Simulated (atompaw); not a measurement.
**polonium: one change to a PAW (atompaw) potential, before and after**

| Property | Result |
| --- | --- |
| Element | polonium |
| Generator | atompaw 4.2.0.5 |
| Type | PAW |
| Functional | PBE |
| Relativity | non-relativistic |
| Frozen core | [Xe] 4f14 5d10 |
| Valence charge | 6 |
| Reference configuration | 6s2 6p4 |
| Partial waves | 6s (bound): rc 2.15 bohr; 6s channel at 3 Ry: rc 1.90 bohr; 6p (bound): rc 2.15 bohr; 6p channel at 0.3 Ry: rc 2.15 bohr |
| Local potential | vpsmatchnc scheme with l = 2 at 0 Ry, radius 1.85 bohr |
| Core correction | smooth core density matched at 2.10 bohr |
| Augmentation charge | sinc compensation charge, radius 2.10 bohr; PAW radius 2.15 bohr; waves and projectors: custom polynom vanderbiltortho |

Change: local potential bessel scheme, radius 1.85 bohr.

Cutoffs: the cutoffs (Ry, on a coarse ladder) from which the occupation-weighted sum of valence levels, in a spherical-Bessel basis at the reference potential, stays within 10 and 1 mRy of its value at 400 Ry; they do not see the model core or the augmentation charge, which bear on the density cutoff.

What does the change do?

The potential gets softer (15 Ry and 30 Ry → 12 Ry and 25 Ry); the bound ghosts move from p, s to d, p. A state that the projectors do not describe sees the local part alone, so a deeper or shallower local part can create or remove a ghost.

| quantity | base | changed |
| --- | --- | --- |
| cutoff, loose | 15 Ry | 12 Ry |
| cutoff, tight | 30 Ry | 25 Ry |
| bound ghosts | p, s | p, d |
| s: phases at 2.16 bohr within 0.05 rad from the reference energy up to (Ry; the scan ends near 5) | to the end of the scan | to the end of the scan |
| p: phases at 2.16 bohr within 0.05 rad from the reference energy up to (Ry; the scan ends near 5) | to the end of the scan | to the end of the scan |
| lowest overlap eigenvalue by channel | s 0.81, p 0.35 | s 0.94, p 0.40 |

 A true bound ghost makes a file unfit for plane-wave use even where its test errors are small: the radial tests pick states by their node count and pass the ghost by. The cutoffs see the waves, projectors and local potential, not the compensation charge or the core.

Cost: of two timed runs behind this, the shorter took 0.7 s of wall time and the longer 0.72 s, on one thread (processor not recorded).
